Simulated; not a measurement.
```xyz
13

O     0.905    1.432   -0.809
Si    0.500    1.160    0.785
C    -0.816   -0.149    0.738
Si   -0.475   -1.529   -0.463
O    -0.215   -0.947   -1.959
F     0.816   -2.302    0.087
H     1.584    2.081   -0.997
H     0.013    2.427    1.397
H     1.694    0.705    1.545
H    -1.768    0.316    0.460
H    -0.935   -0.564    1.745
H    -1.559   -2.528   -0.556
H     0.256   -0.103   -1.974
```

Charge 0, multiplicity 1.

**Question.** List the PBE/def2-TZVPP orbital energies in eV. (Estimate.)

**Answer.** The calculation gave: Occupied: -1780.47, -1780.26, -659.47, -510.87, -510.09, -268.82, -138.05, -137.92, -94.84, -94.79, -94.75, -94.70, -94.63, -94.63, -29.20, -25.59, -24.87, -17.71, -14.22, -13.58, -12.18, -11.73, -10.64, -10.51, -10.27, -9.72, -9.38, -9.09, -8.67, -8.33, -7.74, -7.51, -7.23. Lowest empty: -0.98, 0.10, 0.46, 0.65, 0.88, 1.30, 1.44, 1.62.
